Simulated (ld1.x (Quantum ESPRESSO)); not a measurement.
potassium: ultrasoft pseudisation with LDA (PZ), fully relativistic reference atom.

* Element: K
* Generator: ld1.x (Quantum ESPRESSO) 7.5
* Type: ultrasoft
* Functional: LDA (PZ)
* Relativity: fully relativistic
* Frozen core: [Ne] 3s2
* Valence charge: 7
* Reference configuration: 3p6 3d0 4s0.75 4p0 (charge +0.25)
* Partial waves: 4s (bound): rcut 3.10, rcutus 3.85 bohr; 4s channel at 0.5 Ry: rcut 3.10, rcutus 3.85 bohr; 3p (bound): rcut 2.20, rcutus 2.85 bohr; 4p (bound, empty): rcut 2.20, rcutus 2.85 bohr; 3d (bound, empty): rcut 4.15, rcutus 4.80 bohr; 3d channel at 0.7 Ry: rcut 4.15, rcutus 4.80 bohr
* Local potential: all-electron potential smoothed inside 4.25 bohr (lloc = -2)
* Core correction: Bessel-smoothed model core inside 2.30 bohr
* Augmentation charge: built from norm-conserving waves at rcut, not smoothed further

Open shells are filled in proportion to 2j + 1 (rel_dist='average').

(1) Is a potential produced?

Results:

(1) No. ld1.x (Quantum ESPRESSO) 7.5 stopped with "run_pseudo: Errors in PS-KS equation": the pseudo-atom solver did not find the valence states with the expected number of nodes, which is the usual sign of a ghost state. Before that it printed "Warning: n=1, l=0 expected 0 nodes, found 1".

The calculation behind this lasted 0.55 s of wall time on one thread (processor not recorded).
